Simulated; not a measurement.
Tm I, configuration [Xe] 4f13 6s2. Method: Dirac Kohn-Sham, PBE, spin-unpolarised, spherical densities, point nucleus; open shells are shared between the two j in proportion to 2j + 1; computed with a radial shooting solver on a logarithmic mesh with Libxc functionals.

Normalised radial functions P(r) = r R(r) (large component), r in bohr:

| r | 5p1/2 | 5p3/2 |
|---|---|---|
| 0.0009955 | 0.0040 | 0.0007 |
| 0.001583 | 0.0068 | 0.0018 |
| 0.002538 | 0.0120 | 0.0043 |
| 0.004037 | 0.0218 | 0.0100 |
| 0.006421 | 0.0401 | 0.0225 |
| 0.01029 | 0.0741 | 0.0488 |
| 0.01637 | 0.1284 | 0.0962 |
| 0.02604 | 0.1963 | 0.1643 |
| 0.04174 | 0.2279 | 0.2160 |
| 0.06639 | 0.1136 | 0.1457 |
| 0.1056 | -0.1795 | -0.1171 |
| 0.1693 | -0.3114 | -0.3074 |
| 0.2692 | 0.1482 | 0.0590 |
| 0.4282 | 0.4769 | 0.4645 |
| 0.6865 | -0.2585 | -0.1167 |
| 1.092 | -0.9545 | -0.8708 |
| 1.736 | -0.7061 | -0.7588 |
| 2.784 | -0.2010 | -0.2594 |
| 4.427 | -0.0205 | -0.0343 |
| 7.041 | -0.0004 | -0.0011 |
| 11.29 | 0.0000 | 0.0000 |

5p1/2: eigenvalue -30.984 eV, 3 radial nodes at r = 0.0812, 0.241, 0.608 bohr, <r> = 1.39 bohr, 90 % of the charge inside 2.06 bohr. 5p3/2: eigenvalue -25.280 eV, 3 radial nodes at r = 0.0885, 0.257, 0.647 bohr, <r> = 1.51 bohr, 90 % of the charge inside 2.24 bohr.

The calculation behind this took 0.34 s (wall time) on one thread of Arm Neoverse V2. The host was shared, so the time is rough.
